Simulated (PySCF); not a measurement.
Order these species by their calculated properties.

Species are written as SMILES; each is one conformer at its optimised geometry, gas phase, non-relativistic unless stated; the electronic structure was computed with PySCF and density fitting.

Dipoles, sizes and rotational constants follow the conformer. The torsions of the flexible species, by atom-mapped SMILES:
- `[CH3:1][CH:2]([CH3:3])[SiH2:4][CH2:5][SiH3:6]`: C1–C2–Si4–C5 62°, C2–Si4–C5–Si6 180°
- `[CH3:1][O:2][CH2:3][c:4]1[cH:5][cH:6][n:7][o:8]1`: C1–O2–C3–C4 -71°, O2–C3–C4–C5 -82°
- `[SiH3:1][C:2](=[C:3]=[S:4])[CH2:5][Cl:6]`: Si1–C2–C5–Cl6 -74°
- `[F:1][CH:2]([F:3])[CH2:4][CH2:5][C:6]([Cl:7])([Cl:8])[Cl:9]`: F1–C2–C4–C5 -59°, C2–C4–C5–C6 180°, C4–C5–C6–Cl7 180°
- `[CH3:1][CH2:2][c:3]1[nH:4][n:5][cH:6][p:7]1`: C1–C2–C3–N4 -83°

Question: Rank by HOMO energy, highest first (PBE0/def2-SVPD at GFN2-xTB geometries).
A. `CC(C)[SiH2]C[SiH3]`
B. `COCc1ccno1`
C. `[SiH3]C(=C=S)CCl`
D. `FC(F)CCC(Cl)(Cl)Cl`

Answer: C (-6.82 eV), B (-7.68 eV), A (-7.83 eV), D (-8.89 eV).

Question: Give the two extremes of that set in hartree.

Answer: `FC(F)CCC(Cl)(Cl)Cl`: -0.327 Eh; `[SiH3]C(=C=S)CCl`: -0.250 Eh.

Question: Rank by lowest triplet excitation (Tamm–Dancoff), lowest first (TDA PBE0/def2-SVPD at GFN2-xTB geometries).
A. `FC(F)CCC(Cl)(Cl)Cl`
B. `CC(C)[SiH2]C[SiH3]`
C. `COCc1ccno1`
D. `[SiH3]C(=C=S)CCl`

Answer: D (2.34 eV), C (4.18 eV), A (5.78 eV), B (6.84 eV).

Question: Give the two extremes of that set in kJ/mol.

Answer: `[SiH3]C(=C=S)CCl`: 226 kJ/mol; `CC(C)[SiH2]C[SiH3]`: 660 kJ/mol.

Question: Rank by HOMO–LUMO gap, lowest first (PBE0/def2-SVPD at GFN2-xTB geometries).
A. `CC(C)[SiH2]C[SiH3]`
B. `[SiH3]C(=C=S)CCl`
C. `COCC1=CC=NO1`
D. `FC(CCC(Cl)(Cl)Cl)F`

Answer: B (4.38 eV), C (6.96 eV), D (7.94 eV), A (8.11 eV).

Question: Rank by electronic spatial extent ⟨r²⟩ about the centre of nuclear charge, lowest first (PBE0/def2-SVPD at GFN2-xTB geometries).
A. `FC(F)CCC(Cl)(Cl)Cl`
B. `CC(C)[SiH2]C[SiH3]`
C. `COCc1ccno1`
D. `[SiH3]C(=C=S)CCl`

Answer: C (971 bohr²), D (1370 bohr²), B (1442 bohr²), A (2217 bohr²).

Question: Rank by lowest singlet excitation, lowest first (TDDFT PBE0/def2-SVPD at GFN2-xTB geometries).
A. `COCc1ccno1`
B. `CC(C)[SiH2]C[SiH3]`
C. `[SiH3]C(=C=S)CCl`
D. `C(C(Cl)(Cl)Cl)CC(F)F`

Answer: C (2.68 eV), A (5.89 eV), D (6.36 eV), B (7.04 eV).

Question: Rank by smallest rotational constant, lowest first (GFN2-xTB).
A. `o1c(COC)ccn1`
B. `[SiH3]C(=C=S)CCl`
C. `FC(F)CCC(Cl)(Cl)Cl`
D. `[nH]1c(pcn1)CC`
E. `CC(C)[SiH2]C[SiH3]`

Answer: C (0.507 GHz), B (0.792 GHz), E (0.899 GHz), A (1.263 GHz), D (1.384 GHz).

Question: Give the two extremes of that set in cm⁻¹.

Answer: `FC(F)CCC(Cl)(Cl)Cl`: 0.0169 cm⁻¹; `CCc1[nH]ncp1`: 0.0462 cm⁻¹.

Run times: 5 timed runs behind this (inputs of 11 to 20 atoms) took 23 s to 2.2 min of wall time each (median 1.8 min), on one thread of AMD EPYC 9R45 or Intel Xeon at 2.7 GHz (where recorded). Some hosts were shared with other jobs.
